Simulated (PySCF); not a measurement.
# Removal energies of Lr⁹³⁺ from EOM-IP-GCCSD

Reference: closed-shell Lr⁹³⁺, [Ne]; one electron is removed. Calculated with PySCF 2.14, two-component X2C-1e with screened spin-orbit coupling, an even-tempered Gaussian basis (16 s from 24 bohr⁻², ratio 2.6; 14 p from 32 bohr⁻², ratio 2.6; 6 d from 33 bohr⁻², ratio 2.8; 3 f from 660 bohr⁻², ratio 2.8); frozen 1s2; the 44 highest virtual spinors dropped; of the others 52 kept and the rest restored at second order. No Breit or QED terms. Binding energies in eV.

```json
{"level": "2s1/2", "Koopmans": "40269.5"}
{"level": "2p1/2", "Koopmans": "39441.1"}
{"level": "2p3/2", "Koopmans": "32428.1"}
```

Question: How does correlation move these levels?

Answer: 2s1/2: second order 40264.8, EOM-CCSD 40264.9; 2p1/2: second order 39436.5, EOM-CCSD 39436.6; 2p3/2: second order 32426.4, EOM-CCSD 32426.4.

For comparison, the ionisation energy of Lr⁹³⁺ is 32400 ± 400 eV (theoretical estimate listed by NIST; NIST Atomic Spectra Database, ionization energies).
